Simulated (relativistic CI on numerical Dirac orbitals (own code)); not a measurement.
## Level scheme of No⁹²⁺

Method of calculation: Dirac-Coulomb-Breit CI, orbitals from a KLI potential per configuration, model QED (radiative potential, 1s self-energy scaled to tabulated hydrogen-like ionisation energies), unscaled Slater integrals (own radial code, finite nucleus).

Configurations in the expansion (outside the closed core 1s2): 2s2 2p6, 2s2 2p5 3s, 2s2 2p5 3p, 2s2 2p5 3d, 2s 2p6 3s, 2s 2p6 3p, 2s2 2p5 4s, 2s 2p6 3d, 2s2 2p5 4p, 2s2 2p5 4d, 2s2 2p5 4f, 2s2 2p4 3s2, 2s2 2p4 3s 3p, 2s2 2p5 5s, 2s2 2p4 3s 3d, 2s2 2p5 5p, 2s2 2p4 3p2, 2s2 2p5 5d, 2s2 2p5 5f, 2s2 2p5 5g, 2s2 2p4 3p 3d, 2s 2p6 4s, 2s 2p5 3s2, 2s2 2p4 3d2, 2s 2p6 4p, 2s 2p6 4d, 2s 2p6 4f, 2s 2p5 3s 3p, 2s 2p5 3s 3d, 2s 2p5 3p2, 2s 2p5 3p 3d, 2s 2p6 5s, 2s 2p6 5p, 2s 2p6 5d, 2s 2p6 5f, 2s 2p6 5g. Levels of other configurations are missing.

| No. | Configuration | Term | J | E (eV) | % | Next component (%) | Landé g | jj configuration (%) |
| --- | --- | --- | --- | --- | --- | --- | --- | --- |
| 1 | 2s2 2p6 | 1S | 0 | 0.0 | 100 |  |  | closed (100) |
| 2 | 2s2 2p5 3s | 3P° | 2 | 15573.1 | 100 |  | 1.438 | 2p3/2^3 3s (100) |
| 3 | 2s2 2p5 3s | 1P° | 1 | 15587.4 | 67 | 33 3P° | 1.091 | 2p3/2^3 3s (100) |
| 4 | 2s2 2p5 3p | 3D | 2 | 15828.3 | 50 | 33 1D | 1.103 | 2p3/2^3 3p1/2 (100) |
| 5 | 2s2 2p5 3p | 3P | 1 | 15829.2 | 50 | 30 3S | 1.430 | 2p3/2^3 3p1/2 (100) |
| 6 | 2s2 2p5 3p | 3D | 3 | 17689.1 | 100 |  | 1.284 | 2p3/2^3 3p3/2 (100) |
| 7 | 2s2 2p5 3p | 1P | 1 | 17690.9 | 56 | 37 3S | 1.280 | 2p3/2^3 3p3/2 (100) |
| 8 | 2s2 2p5 3p | 3P | 2 | 17711.1 | 67 | 33 1D | 1.284 | 2p3/2^3 3p3/2 (100) |
| 9 | 2s2 2p5 3p | 1S | 0 | 17803.4 | 65 | 35 3P |  | 2p3/2^3 3p3/2 (100) |
| 10 | 2s2 2p5 3d | 3P° | 0 | 17930.9 | 100 |  |  | 2p3/2^3 3d3/2 (100) |
| 11 | 2s2 2p5 3d | 3F° | 3 | 17938.5 | 53 | 40 1F° | 1.017 | 2p3/2^3 3d3/2 (100) |
| 12 | 2s2 2p5 3d | 3P° | 1 | 17943.9 | 58 | 37 3D° | 1.056 | 2p3/2^3 3d3/2 (100) |
| 13 | 2s2 2p5 3d | 3D° | 2 | 17955.3 | 54 | 19 1D° | 1.021 | 2p3/2^3 3d3/2 (100) |
| 14 | 2s2 2p5 3d | 3F° | 4 | 18311.2 | 100 |  | 1.207 | 2p3/2^3 3d5/2 (100) |
| 15 | 2s2 2p5 3d | 1D° | 2 | 18324.4 | 47 | 42 3P° | 1.178 | 2p3/2^3 3d5/2 (100) |
| 16 | 2s2 2p5 3d | 3D° | 3 | 18338.7 | 71 | 27 1F° | 1.199 | 2p3/2^3 3d5/2 (100) |
| 17 | 2s2 2p5 3d | 1P° | 1 | 18377.9 | 62 | 25 3P° | 1.067 | 2p3/2^3 3d5/2 (100) |
| 18 | 2s2 2p5 3s | 3P° | 0 | 22180.8 | 100 |  |  | 2p1/2 2p3/2^4 3s (100) |
| 19 | 2s2 2p5 3s | 3P° | 1 | 22183.2 | 67 | 33 1P° | 1.258 | 2p1/2 2p3/2^4 3s (100) |
| 20 | 2s2 2p5 3p | 3D | 1 | 22419.9 | 74 | 22 1P | 0.591 | 2p1/2 2p3/2^4 3p1/2 (100) |
| 21 | 2s2 2p5 3p | 3P | 0 | 22512.7 | 65 | 35 1S |  | 2p1/2 2p3/2^4 3p1/2 (100) |
| 22 | 2s 2p6 3s | 3S | 1 | 23002.4 | 99 |  | 1.924 | 2s 3s (99) |
| 23 | 2s2 2p5 4s | 3P° | 2 | 23028.1 | 100 |  | 1.443 | 2p3/2^3 4s (100) |
| 24 | 2s2 2p5 4s | 1P° | 1 | 23032.3 | 66 | 33 3P° | 1.085 | 2p3/2^3 4s (100) |
| 25 | 2s 2p6 3s | 1S | 0 | 23069.4 | 100 |  |  | 2s 3s (100) |
| 26 | 2s2 2p5 4p | 3D | 2 | 23131.0 | 50 | 33 1D | 1.108 | 2p3/2^3 4p1/2 (100) |
| 27 | 2s2 2p5 4p | 3P | 1 | 23132.3 | 50 | 30 3S | 1.425 | 2p3/2^3 4p1/2 (99) |
| 28 | 2s 2p6 3p | 3P° | 1 | 23260.2 | 67 | 33 1P° | 1.259 | 2s 3p1/2 (100) |
| 29 | 2s 2p6 3p | 3P° | 0 | 23263.8 | 100 |  |  | 2s 3p1/2 (100) |
| 30 | 2s2 2p5 4p | 3D | 3 | 23893.2 | 100 |  | 1.291 | 2p3/2^3 4p3/2 (100) |
| 31 | 2s2 2p5 4p | 1P | 1 | 23894.4 | 56 | 37 3S | 1.286 | 2p3/2^3 4p3/2 (100) |
| 32 | 2s2 2p5 4p | 3P | 2 | 23901.6 | 67 | 33 1D | 1.291 | 2p3/2^3 4p3/2 (100) |
| 33 | 2s2 2p5 4p | 1S | 0 | 23933.6 | 66 | 34 3P |  | 2p3/2^3 4p3/2 (100) |
| 34 | 2s2 2p5 4d | 3P° | 0 | 23985.1 | 100 |  |  | 2p3/2^3 4d3/2 (100) |
| 35 | 2s2 2p5 4d | 3F° | 3 | 23987.5 | 53 | 40 1F° | 1.024 | 2p3/2^3 4d3/2 (100) |
| 36 | 2s2 2p5 4d | 3P° | 1 | 23989.6 | 58 | 38 3D° | 1.056 | 2p3/2^3 4d3/2 (100) |
| 37 | 2s2 2p5 4d | 3D° | 2 | 23993.6 | 54 | 19 1D° | 1.027 | 2p3/2^3 4d3/2 (100) |
| 38 | 2s2 2p5 4d | 3F° | 4 | 24148.8 | 100 |  | 1.215 | 2p3/2^3 4d5/2 (100) |
| 39 | 2s2 2p5 4d | 1D° | 2 | 24153.6 | 47 | 42 3P° | 1.189 | 2p3/2^3 4d5/2 (100) |
| 40 | 2s2 2p5 4d | 3D° | 3 | 24159.0 | 71 | 27 1F° | 1.208 | 2p3/2^3 4d5/2 (100) |
| 41 | 2s2 2p5 4d | 1P° | 1 | 24171.9 | 62 | 26 3P° | 1.093 | 2p3/2^3 4d5/2 (99) |
| 42 | 2s2 2p5 4f | 3G | 4 | 24196.1 | 53 | 43 1G | 0.999 | 2p3/2^3 4f5/2 (100) |
| 43 | 2s2 2p5 4f | 3D | 1 | 24196.3 | 100 |  | 0.525 | 2p3/2^3 4f5/2 (100) |
| 44 | 2s2 2p5 4f | 3F | 2 | 24199.9 | 50 | 42 3D | 0.885 | 2p3/2^3 4f5/2 (100) |
| 45 | 2s2 2p5 4f | 3F | 3 | 24201.7 | 50 | 23 1F | 0.966 | 2p3/2^3 4f5/2 (100) |

Energies count from the lowest computed level; ° marks odd parity. Filled j subshells are mostly left out of the jj labels.

The mean weight of the leading LS term, summed over parents, in these 45 levels is 72 %, and that of the leading jj configuration (from the same eigenvectors) 100 %, so jj coupling describes them better and the LS labels are nominal.

At this charge energies of transitions that change n are usually good to better than 1 %, and those within a shell (Δn = 0) to a few per cent.

LS names give the leading component of a level, which can be under half, so a name can repeat, a term be missing and a line seem to break the LS rules.

Run time: the calculation behind this took 4.4 s on one thread (processor not recorded).
